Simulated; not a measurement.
**Molecular dynamics of C$_{2}$H$_{8}$Si$_{2}$**

input.yaml

```yaml
crystal:
  periodic: [false, false, false]
  atoms:
    - { symbol: C, position_ang: [-0.876763, 1.161649, -0.645156] }
    - { symbol: C, position_ang: [-0.464752, 0.077487, 0.351865] }
    - { symbol: Si, position_ang: [1.363708, -0.068681, 0.921095] }
    - { symbol: Si, position_ang: [0.209369, -1.607564, -0.2765] }
    - { symbol: H, position_ang: [-0.15311, 1.254189, -1.464107] }
    - { symbol: H, position_ang: [-1.850548, 0.939724, -1.099532] }
    - { symbol: H, position_ang: [-0.945302, 2.145055, -0.163325] }
    - { symbol: H, position_ang: [-1.175553, -0.030201, 1.176526] }
    - { symbol: H, position_ang: [1.616775, -0.222468, 2.375806] }
    - { symbol: H, position_ang: [2.318793, 0.858773, 0.265087] }
    - { symbol: H, position_ang: [0.380021, -1.723727, -1.746244] }
    - { symbol: H, position_ang: [-0.345737, -2.839535, 0.338287] }
basis:
  gaussian: { orbitals: "6-31G*" }
hamiltonian:
  xc: b3lyp
  dispersion: d4
md:
  timestep: 0.5
  n_steps: 150
  ensemble: nve
  temperature: 1000.0
  initial_velocities: maxwell_boltzmann
  seed: 406353
scf:
  lower_state_search: "off"
```

Command:

```bash
$ dft run input.yaml --threads 1 --pin off --max-ram 2048MiB --backend cpu --events-out ev --progress --plain --runs-dir out
```

It starts from a relaxed structure.

Output, in part (step lines, the closing report, with atoms numbered from 0):

```
md step     0: t =     0.00 fs  T =  1000.0 K  F+E_penalty+E_count = -17959.05135733 eV  E_kin = 1.292600 eV  conserved = -17957.75875734 eV  (13 SCF iters)
[... lines left out ...]
Total energy: -17958.26814341 eV, -659.9541817190 hartree
Atom 0 at    -0.941362     1.192556    -0.648655 Å, force    -1.145051     1.935398     2.544364 eV/Å
Atom 1 at    -0.403681     0.188783     0.306372 Å, force     1.341608    -1.633857    -0.918953 eV/Å
Atom 2 at     1.360583    -0.102153     0.900375 Å, force     0.459242     0.458745     0.861384 eV/Å
Atom 3 at     0.237663    -1.616245    -0.271120 Å, force     0.021091     0.192070    -0.678465 eV/Å
Atom 4 at    -0.496640     1.386801    -1.583873 Å, force     1.101588     0.212435    -1.070972 eV/Å
Atom 5 at    -1.914534     0.794347    -0.820614 Å, force    -1.275442     0.310367    -0.720691 eV/Å
Atom 6 at    -1.071610     2.179587    -0.019436 Å, force     0.196681    -1.363523    -1.553743 eV/Å
Atom 7 at    -1.169716    -0.021255     1.006191 Å, force    -0.564012    -0.032620     1.254521 eV/Å
Atom 8 at     1.212842    -0.561196     2.304515 Å, force     0.297114     0.064150     0.177883 eV/Å
Atom 9 at     2.460205     0.899303     0.783502 Å, force    -0.115272    -0.094891    -0.256254 eV/Å
Atom 10 at     0.311916    -2.167091    -1.664327 Å, force    -0.017442     0.361633     0.176442 eV/Å
Atom 11 at    -0.146367    -2.648641     0.687723 Å, force    -0.300105    -0.409907     0.184485 eV/Å
Dipole moment:    -0.112252     0.087968    -0.116620 e Å
```

The steps, from the saved trajectory:

```csv
time (fs),T (K),potential energy less start (eV),conserved less start (meV/atom)
0.0,1000,0.000,0.00
2.5,640,0.473,0.60
5.0,655,0.448,0.21
7.5,408,0.770,0.45
10.0,416,0.758,0.28
12.5,393,0.789,0.43
15.0,516,0.629,0.24
17.5,497,0.654,0.30
20.0,413,0.764,0.48
22.5,536,0.601,0.12
25.0,277,0.941,0.58
27.5,470,0.687,0.21
30.0,391,0.793,0.51
32.5,555,0.577,0.17
35.0,421,0.755,0.55
37.5,597,0.523,0.17
40.0,407,0.772,0.43
42.5,449,0.716,0.36
45.0,536,0.603,0.26
47.5,514,0.633,0.41
50.0,698,0.393,0.23
52.5,638,0.473,0.45
55.0,680,0.415,0.15
57.5,428,0.747,0.59
60.0,571,0.557,0.14
62.5,294,0.920,0.60
65.0,510,0.636,0.20
67.5,422,0.752,0.44
70.0,458,0.703,0.24
72.5,384,0.801,0.39
75.0,397,0.783,0.32
```

The run went to its last step. The conserved energy stayed within 0.62 meV per atom of its start (net change 0.32 meV per atom), so the integration is sound. The temperature averaged 0.50 of the 1000 K drawn at the start: a run that starts near a minimum puts about half its kinetic energy into the potential. A run of 0.075 ps of so small a system gives no equilibrium averages.

The same pairs are bonded in the first frame and the last. Pairs count as bonded within 1.25 times the sum of covalent radii (0.12 Å more for H–H).

Last frame:

```xyz
12
Properties=species:S:1:pos:R:3
C -0.941 1.193 -0.649
C -0.404 0.189 0.306
Si 1.361 -0.102 0.900
Si 0.238 -1.616 -0.271
H -0.497 1.387 -1.584
H -1.915 0.794 -0.821
H -1.072 2.180 -0.019
H -1.170 -0.021 1.006
H 1.213 -0.561 2.304
H 2.460 0.899 0.783
H 0.312 -2.167 -1.664
H -0.146 -2.649 0.688
```

Run time: 8.5 min on 1 thread of Arm Neoverse V1, on a shared host, peak memory 0.15 GiB.
